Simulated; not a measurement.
Reactions of CH₆FInOSi, SMILES `[CH3][In]([F])[O][SiH3]`.

Isolated molecules relaxed with PBE0-D4/def2-TZVP; ΔE leaves out vibrations. CCSD(T)/CBS is the MP2 limit (def2-TZVPP, def2-QZVPP) plus CCSD(T) − MP2 in def2-TZVPP, frozen cores. Functionals use def2-TZVPP. def2 core potentials past Kr. For In, Se, Sn outer-core shells are correlated without core-valence functions, which leaves a few kJ/mol of doubt a bond. Scalar relativity is left out up to krypton. Each species was taken in one conformer, which may not be the lowest.

| reaction | LDA (SPW92) (eV) | PBE-D4 (eV) | ωB97M-V (eV) | CCSD(T)/CBS(def2) (eV) |
| --- | --- | --- | --- | --- |
| `[CH3][In]([F])[O][SiH3]` + `[SH][SnH3]` → `[SiH3][S][SnH3]` + `[CH3][In]([OH])[F]` | 0.30 | 0.26 | 0.44 | 0.43 |
| `[CH3][In]([F])[O][SiH3]` + H₂Se → `[CH3][In]([F])[SeH]` + `O[SiH3]` | -0.81 | -0.76 | -0.71 | -0.67 |
| `[CH3][In]([F])[O][SiH3]` + `[CH3][In]([NH2])[OH]` → `[CH3][In]([NH2])[O][SiH3]` + `[CH3][In]([OH])[F]` | -0.09 | -0.08 | -0.06 | -0.05 |
| `[CH3][In]([F])[O][SiH3]` + `FB(F)c1ccccc1` → `[CH3][In]([F])[c]1ccccc1` + `FB(F)O[SiH3]` | -0.57 | -0.47 | -0.50 | -0.48 |

Largest T1 diagnostic: 0.016, for `[CH3][In]([OH])[F]`.

Wall times of runs on species here: PBE0-D4/def2-TZVP vibrational analysis (11 runs), 4.5 s to 3.1 min each. They ran on 2 to 4 threads of various AMD EPYC and Arm Neoverse processors (where recorded), plus one NVIDIA H100 GPU for 3 of the runs. Some shared hosts and GPUs; development build.
